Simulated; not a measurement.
Reactions of `C=C=[N][SbH2]`.

Isolated molecules relaxed with PBE0-D4/def2-TZVP; ΔE leaves out vibrations. CCSD(T)/CBS is the MP2 limit (def2-TZVPP, def2-QZVPP) plus CCSD(T) − MP2 in def2-TZVPP, frozen cores. This one scheme is used for every species. DFT in def2-TZVPP. Elements past krypton have def2 core potentials. For Sb outer-core shells are correlated without core-valence functions, which leaves a few kJ/mol of doubt a bond. Each species was taken in one conformer, which may not be the lowest.

```json
{"reaction": "`C=C=[N][SbH2]` + `NC=O` → `O=C[NH][SbH2]` + `C=C=N`", "ωB97M-V (eV)": "0.07", "PBE0-D4 (eV)": "0.10", "CCSD(T)/CBS(def2) (eV)": "0.06"}
{"reaction": "`C=C=[N][SbH2]` + `CCC[SiH2]Cl` → `CC[CH2][SbH2]` + `C=C=N[SiH2]Cl`", "ωB97M-V (eV)": "-0.38", "PBE0-D4 (eV)": "-0.37", "CCSD(T)/CBS(def2) (eV)": "-0.42"}
{"reaction": "`C=C=[N][SbH2]` + `BCB(N)[SiH3]` → `N[B]([SiH3])[SbH2]` + `BCN=C=C`", "ωB97M-V (eV)": "0.80", "PBE0-D4 (eV)": "0.73", "CCSD(T)/CBS(def2) (eV)": "0.75"}
{"reaction": "`C=C=[N][SbH2]` + H₂S → `[SH][SbH2]` + `C=C=N`", "ωB97M-V (eV)": "-0.41", "PBE0-D4 (eV)": "-0.46", "CCSD(T)/CBS(def2) (eV)": "-0.40"}
{"reaction": "`C=C=[N][SbH2]` + `BC` → `[CH3][SbH2]` + `BN=C=C`", "ωB97M-V (eV)": "-0.92", "PBE0-D4 (eV)": "-1.01", "CCSD(T)/CBS(def2) (eV)": "-0.94"}
{"reaction": "`C=C=[N][SbH2]` + propane → `CC[CH2][SbH2]` + `C=C=N`", "ωB97M-V (eV)": "0.33", "PBE0-D4 (eV)": "0.32", "CCSD(T)/CBS(def2) (eV)": "0.30"}
{"reaction": "`C=C=[N][SbH2]` + `CC(=N)O` → `C/C(O)=[N]\\[SbH2]` + `C=C=N`", "ωB97M-V (eV)": "0.27", "PBE0-D4 (eV)": "0.27", "CCSD(T)/CBS(def2) (eV)": "0.25"}
{"reaction": "`C=C=[N][SbH2]` + `N[CH]([AlH2])[SiH3]` → `N[CH]([SiH3])[SbH2]` + `C=C=[N][AlH2]`", "ωB97M-V (eV)": "-0.96", "PBE0-D4 (eV)": "-0.97", "CCSD(T)/CBS(def2) (eV)": "-1.02"}
{"reaction": "`C=C=[N][SbH2]` + `C[SiH3]` → `[SiH3][CH2][SbH2]` + `C=C=N`", "ωB97M-V (eV)": "0.25", "PBE0-D4 (eV)": "0.24", "CCSD(T)/CBS(def2) (eV)": "0.22"}
{"reaction": "`C=C=[N][SbH2]` + `B[SiH2]N=C` → `C=N[SiH2][SbH2]` + `BN=C=C`", "ωB97M-V (eV)": "-1.90", "PBE0-D4 (eV)": "-2.02", "CCSD(T)/CBS(def2) (eV)": "-1.88"}
```

Largest T1 diagnostic: 0.017, for `BN=C=C`.

Wall times of runs on species here (3 to 14 atoms): PBE0-D4/def2-TZVPP single point (25 runs), 0.25 to 4.5 s each; B97M-V/def2-TZVPP single point (19 runs), 0.55 to 33 s each; wB97M-V/def2-TZVPP single point (25 runs), 0.7 to 18 s each; MP2/def2-QZVPP single point (20 runs), 5.5 to 37 s each; CCSD(T)/def2-TZVPP single point (25 runs), 0.3 s to 13 min each; PBE0-D4/def2-TZVP vibrational analysis (19 runs), 2.9 s to 7.9 min each. They ran on 2 to 4 threads of various AMD EPYC, Arm Neoverse and Intel Xeon processors (where recorded). Some hosts were shared with other jobs. The program was a development build.
